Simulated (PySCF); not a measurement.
PySCF was given this input:
```python
from pyscf import gto, scf, dft

mol = gto.M(
    atom='''
Ge   -0.00000000   -0.00000000   -0.74753997
Cl    0.00000000    0.00000000    1.40713406
''',
    basis='def2-svp',
    spin=1,
    verbose=4,
)

mf = dft.UKS(mol)
mf.xc = 'b3lyp'
mf.kernel()
```

Estimate the HOMO energy that B3LYP/def2-SVP in PySCF returns for this input.

-4.68 eV

Estimate the number of basis functions that B3LYP/def2-SVP returns for this input.

50

What is the computed <S^2> (B3LYP/def2-SVP)?

0.752

What is the computed dipole moment (B3LYP/def2-SVP)?

1.31 D

These values belong to the state on which the SCF converged, which isn't shown to be the lowest.
